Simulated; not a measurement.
# Molecular dynamics of CH5BOSi

input.yaml

```yaml
crystal:
  periodic: [false, false, false]
  atoms:
    - { symbol: B, position_ang: [-0.132254, 1.115655, -0.86737] }
    - { symbol: C, position_ang: [0.550629, -0.208723, -1.067487] }
    - { symbol: Si, position_ang: [0.646909, -1.244265, 0.324847] }
    - { symbol: O, position_ang: [-0.184267, -0.587503, 1.7826] }
    - { symbol: H, position_ang: [-0.273171, 1.908968, -1.773715] }
    - { symbol: H, position_ang: [-0.591946, 1.444498, 0.216659] }
    - { symbol: H, position_ang: [0.987745, -0.523932, -2.02036] }
    - { symbol: H, position_ang: [-0.019005, -1.877975, 1.686507] }
    - { symbol: H, position_ang: [-0.98463, -0.026722, 1.718319] }
basis:
  gaussian: { orbitals: def2-SVP }
hamiltonian:
  xc: pbe0
md:
  timestep: 0.5
  n_steps: 200
  ensemble: nve
  temperature: 100.0
  initial_velocities: maxwell_boltzmann
  seed: 8793
```

Launched with:

```bash
$ dft run input.yaml --threads 2 --pin off --max-ram 3072MiB --backend cpu --events-out ev --progress --plain --runs-dir out
```

It starts at the highest image of a converged band. Of that band: Neighbouring images differ by up to 1.3 eV, so the band resolves the path poorly. A vibrational analysis at the climbing image gives one clearly imaginary mode, 1557i cm⁻¹: a first-order saddle point.

Output, in part (one step line in 7, the closing report, with atoms numbered from 0):

```
md step     0: t =     0.00 fs  T =   100.0 K  F+E_penalty+E_count = -11702.69906952 eV  E_kin = 0.090482 eV  conserved = -11702.60858752 eV  (27 SCF iters)
md step     7: t =     3.50 fs  T =    45.9 K  F+E_penalty+E_count = -11702.64954054 eV  E_kin = 0.041492 eV  conserved = -11702.60804875 eV  (26 SCF iters)
md step    14: t =     7.00 fs  T =    75.0 K  F+E_penalty+E_count = -11702.67615561 eV  E_kin = 0.067874 eV  conserved = -11702.60828159 eV  (27 SCF iters)
md step    21: t =    10.50 fs  T =   227.0 K  F+E_penalty+E_count = -11702.81290448 eV  E_kin = 0.205422 eV  conserved = -11702.60748277 eV  (33 SCF iters)
md step    28: t =    14.00 fs  T =   766.5 K  F+E_penalty+E_count = -11703.30348141 eV  E_kin = 0.693522 eV  conserved = -11702.60995983 eV  (31 SCF iters)
md step    35: t =    17.50 fs  T =  1106.4 K  F+E_penalty+E_count = -11703.61233826 eV  E_kin = 1.001070 eV  conserved = -11702.61126832 eV  (31 SCF iters)
md step    42: t =    21.00 fs  T =  1098.1 K  F+E_penalty+E_count = -11703.60208610 eV  E_kin = 0.993600 eV  conserved = -11702.60848572 eV  (30 SCF iters)
md step    49: t =    24.50 fs  T =  1280.0 K  F+E_penalty+E_count = -11703.76391979 eV  E_kin = 1.158182 eV  conserved = -11702.60573788 eV  (30 SCF iters)
md step    56: t =    28.00 fs  T =  1260.3 K  F+E_penalty+E_count = -11703.74808559 eV  E_kin = 1.140339 eV  conserved = -11702.60774703 eV  (28 SCF iters)
md step    63: t =    31.50 fs  T =  1419.7 K  F+E_penalty+E_count = -11703.89698044 eV  E_kin = 1.284559 eV  conserved = -11702.61242137 eV  (30 SCF iters)
md step    70: t =    35.00 fs  T =  1381.0 K  F+E_penalty+E_count = -11703.86211828 eV  E_kin = 1.249523 eV  conserved = -11702.61259504 eV  (30 SCF iters)
md step    77: t =    38.50 fs  T =   986.1 K  F+E_penalty+E_count = -11703.50018936 eV  E_kin = 0.892208 eV  conserved = -11702.60798120 eV  (32 SCF iters)
md step    84: t =    42.00 fs  T =   952.8 K  F+E_penalty+E_count = -11703.46767687 eV  E_kin = 0.862156 eV  conserved = -11702.60552107 eV  (30 SCF iters)
md step    91: t =    45.50 fs  T =  1003.8 K  F+E_penalty+E_count = -11703.51680455 eV  E_kin = 0.908253 eV  conserved = -11702.60855161 eV  (31 SCF iters)
md step    98: t =    49.00 fs  T =   958.3 K  F+E_penalty+E_count = -11703.47960395 eV  E_kin = 0.867090 eV  conserved = -11702.61251398 eV  (30 SCF iters)
md step   105: t =    52.50 fs  T =   866.9 K  F+E_penalty+E_count = -11703.39741773 eV  E_kin = 0.784369 eV  conserved = -11702.61304907 eV  (30 SCF iters)
md step   112: t =    56.00 fs  T =   641.5 K  F+E_penalty+E_count = -11703.18855393 eV  E_kin = 0.580454 eV  conserved = -11702.60809960 eV  (31 SCF iters)
md step   119: t =    59.50 fs  T =   595.7 K  F+E_penalty+E_count = -11703.14503348 eV  E_kin = 0.539019 eV  conserved = -11702.60601485 eV  (31 SCF iters)
md step   126: t =    63.00 fs  T =   582.7 K  F+E_penalty+E_count = -11703.13517580 eV  E_kin = 0.527202 eV  conserved = -11702.60797414 eV  (31 SCF iters)
md step   133: t =    66.50 fs  T =   704.0 K  F+E_penalty+E_count = -11703.24943641 eV  E_kin = 0.637001 eV  conserved = -11702.61243579 eV  (30 SCF iters)
md step   140: t =    70.00 fs  T =   651.1 K  F+E_penalty+E_count = -11703.20197305 eV  E_kin = 0.589114 eV  conserved = -11702.61285889 eV  (30 SCF iters)
md step   147: t =    73.50 fs  T =   514.6 K  F+E_penalty+E_count = -11703.07434660 eV  E_kin = 0.465652 eV  conserved = -11702.60869418 eV  (30 SCF iters)
md step   154: t =    77.00 fs  T =   546.5 K  F+E_penalty+E_count = -11703.10127099 eV  E_kin = 0.494474 eV  conserved = -11702.60679680 eV  (30 SCF iters)
md step   161: t =    80.50 fs  T =   516.7 K  F+E_penalty+E_count = -11703.07559958 eV  E_kin = 0.467532 eV  conserved = -11702.60806775 eV  (30 SCF iters)
md step   168: t =    84.00 fs  T =   642.5 K  F+E_penalty+E_count = -11703.19298265 eV  E_kin = 0.581315 eV  conserved = -11702.61166780 eV  (30 SCF iters)
md step   175: t =    87.50 fs  T =   715.1 K  F+E_penalty+E_count = -11703.25940426 eV  E_kin = 0.647051 eV  conserved = -11702.61235305 eV  (32 SCF iters)
md step   182: t =    91.00 fs  T =   546.6 K  F+E_penalty+E_count = -11703.10331574 eV  E_kin = 0.494532 eV  conserved = -11702.60878357 eV  (31 SCF iters)
md step   189: t =    94.50 fs  T =   639.1 K  F+E_penalty+E_count = -11703.18681097 eV  E_kin = 0.578245 eV  conserved = -11702.60856610 eV  (31 SCF iters)
md step   196: t =    98.00 fs  T =   562.0 K  F+E_penalty+E_count = -11703.11741372 eV  E_kin = 0.508480 eV  conserved = -11702.60893402 eV  (32 SCF iters)
md step   200: t =   100.00 fs  T =   581.9 K  F+E_penalty+E_count = -11703.13568512 eV  E_kin = 0.526551 eV  conserved = -11702.60913436 eV  (28 SCF iters)
Total energy: -11703.13571191 eV, -430.0823047425 hartree
Atom 0 at    -0.241599     1.138598    -0.683670 Å, force    -0.411316     0.544869    -0.204944 eV/Å
Atom 1 at     0.632613    -0.100862    -0.763532 Å, force    -0.245506     0.064951    -0.407718 eV/Å
Atom 2 at     1.024039    -1.650227    -0.103676 Å, force    -0.375058     0.771757     0.323224 eV/Å
Atom 3 at    -0.707431    -0.137049     2.140531 Å, force    -2.719414     1.239941    -1.171256 eV/Å
Atom 4 at    -0.552825     1.734003    -1.721615 Å, force     0.202971    -0.263559     0.337383 eV/Å
Atom 5 at    -0.739501     1.686239     0.304249 Å, force     0.270433    -0.322337    -0.102580 eV/Å
Atom 6 at     0.932884    -0.161186    -1.837042 Å, force     0.326969    -0.340095     0.019844 eV/Å
Atom 7 at    -0.886883     0.796316     1.752569 Å, force     0.951842    -2.135078     0.792497 eV/Å
Atom 8 at    -1.642905    -0.500471     1.995838 Å, force     1.999080     0.439550     0.413551 eV/Å
Dipole moment:    -0.149759    -0.302592    -0.073751 e Å
```

The run went to its last step. The conserved energy stayed within 0.5 meV per atom of its start (net change -0.061 meV per atom), so the integration is sound. The kinetic energy rose, since the run started high on the potential surface and went downhill. It ends in pieces (CH3BSi + H2O), so much of that is their flight and rotation, not heat. A run of 0.1 ps of so small a system gives no equilibrium averages. The orbitals stay closed-shell, which can raise the energy where a bond breaks towards radicals; this wasn't checked here.

Between its relaxed ends the band would form O4–H8 and break Si3–H8. These pairs go: O4–H8 1.30 → 1.03 Å, Si3–H8 1.64 → 3.62 Å. In the last frame they stand as after the step (other bonds may differ from the relaxed reactants and products). Also parted: Si3–O4 1.80 → 3.21 Å. It ends as CH3BSi + H2O. Pairs count as bonded within 1.25 times the sum of covalent radii (0.12 Å more for H–H).

Last frame:

```xyz
9
Properties=species:S:1:pos:R:3
B -0.242 1.139 -0.684
C 0.633 -0.101 -0.763
Si 1.024 -1.650 -0.104
O -0.707 -0.137 2.140
H -0.553 1.734 -1.722
H -0.740 1.686 0.304
H 0.933 -0.161 -1.837
H -0.887 0.796 1.753
H -1.643 -0.500 1.996
```

The run took 5 min on 2 threads of Intel(R) Xeon(R) Platinum 8488C (Sapphire Rapids), with other jobs on the host, peak memory 0.17 GiB.
